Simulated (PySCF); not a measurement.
**Spectroscopy problems**

[PySCF 2.14.0 with density-fitted response routines: GIAO PBE0/pcSseg-1 shieldings; structure optimised with GFN2-xTB; no solvent model; non-relativistic; one computed conformer; fast rotation and ring inversion assumed for equivalent nuclei]

Scale: $^{1}$H and $^{13}$C vs TMS (reference shieldings calculated alike). Where no couplings were computed, multiplicities follow the n + 1 count of equivalent neighbours, and m marks all less simple cases (inequivalent or close neighbours, rings, F or P nearby). Shifts are as computed. Against solution values, carbons near 30 ppm lie about +3 ppm off and those near 130 ppm about +5 ppm. Of 1309 compounds with measured shifts, 239 miss one by over three times the rms of a fit or turn the order of signals round; such compounds aren't used in these exercises. OH and NH positions are gas-phase values without hydrogen bonding to other molecules.

Q: C$_{6}$H$_{13}$NSi. $^{1}$H NMR (300 MHz, computed): δ 5.71 (d, 1H), 4.63 (m, 1H), 4.56 (m, 1H), 3.94 (m, 1H), 3.80 (m, 1H), 1.93 (m, 1H), 1.75 (s, 3H), 1.12 (d, 3H), 0.18 (br s, 1H). $^{13}$C{$^{1}$H} NMR (computed): δ 138.6 (C), 135.7 (CH), 50.7 (CH2), 26.5 (CH3), 17.8 (CH3), 17.6 (CH). Give a structure.

A: `CC1=C[C@@H](C)[SiH2]NC1`. The formula gives 2 degrees of unsaturation (1 ring in the answer). 6 carbon signals for 6 carbons: no two carbons are equivalent. Carbon types of the structure: 1 × C, 2 × CH, 1 × CH2, 2 × CH3, leaving 3 H on heteroatoms. δC 138.6: fully substituted alkene carbon; the olefinic region. δC 135.7: alkene CH; an sp2 carbon of a C=C bond. δC 26.5: allylic methyl carbon; a saturated carbon with 1 carbon neighbour and no heteroatom attached. δH 0.18: hydrogen on a nitrogen bonded to C, Si, in a 6-membered ring; exchangeable, gas-phase position.

The shifts were computed for this structure.

Q: C$_{4}$H$_{9}$NO$_{2}$Si. $^{1}$H NMR (600 MHz, computed): δ 10.43 (s, 1H), 5.58 (s, 2H), 4.84 (s, 3H), 2.13 (s, 3H). $^{13}$C{$^{1}$H} NMR (computed): δ 202.9 (CH), 171.4 (C), 85.0 (CH2), 23.2 (CH3). Give a structure.

A: `C/C(C=O)=N/CO[SiH3]`. Rings plus π bonds: 2 (no ring in the answer). 4 carbon signals for 4 carbons: no two carbons are equivalent. Carbon types of the structure: 1 × C, 1 × CH, 1 × CH2, 1 × CH3, leaving 3 H on heteroatoms. δC 202.9: aldehyde carbonyl carbon; the double bond to the heteroatom, with no lone-pair donor beside it, deshields it most. δC 171.4: C=N carbon. δC 85.0: sp3 CH2 bonded to N and O; 2 electronegative neighbours deshield it. δH 10.43: hydrogen on an aldehyde carbonyl carbon; deshielded by the polar, anisotropic C=O bond.

The shifts were computed for this structure.

Q: C$_{4}$H$_{9}$NO$_{2}$Si. $^{1}$H NMR (400 MHz, computed): δ 9.26 (s, 1H), 5.00 (s, 2H), 4.06 (s, 3H), 2.65 (s, 3H). $^{13}$C{$^{1}$H} NMR (computed): δ 187.1 (CH), 173.6 (C), 52.1 (CH3), 29.5 (CH3). What is it?

A: `CO[SiH2]/N=C(/C)C=O`. The formula gives 2 degrees of unsaturation (no ring in the answer). 4 carbon signals for 4 carbons: no two carbons are equivalent. Carbon types of the structure: 1 × C, 1 × CH, 2 × CH3, leaving 2 H on heteroatoms. δC 187.1: aldehyde carbonyl carbon; low-lying n→π* states of the double bond to the heteroatom give a large paramagnetic term (-252 ppm). δC 173.6: C=N carbon. δC 52.1: methyl carbon bonded to O; the inductive effect lowers its shielding. δH 9.26: hydrogen on an aldehyde carbonyl carbon; the C=O anisotropy and electron withdrawal place aldehyde protons far downfield.

The shifts were computed for this structure.

Run times: 3 timed runs behind this (PBE0/pcSseg-1 NMR shielding; inputs of 17 to 21 atoms) took 56 to 74 s of wall time each, on one thread of Arm Neoverse N1. The hosts were shared, so the times are rough.
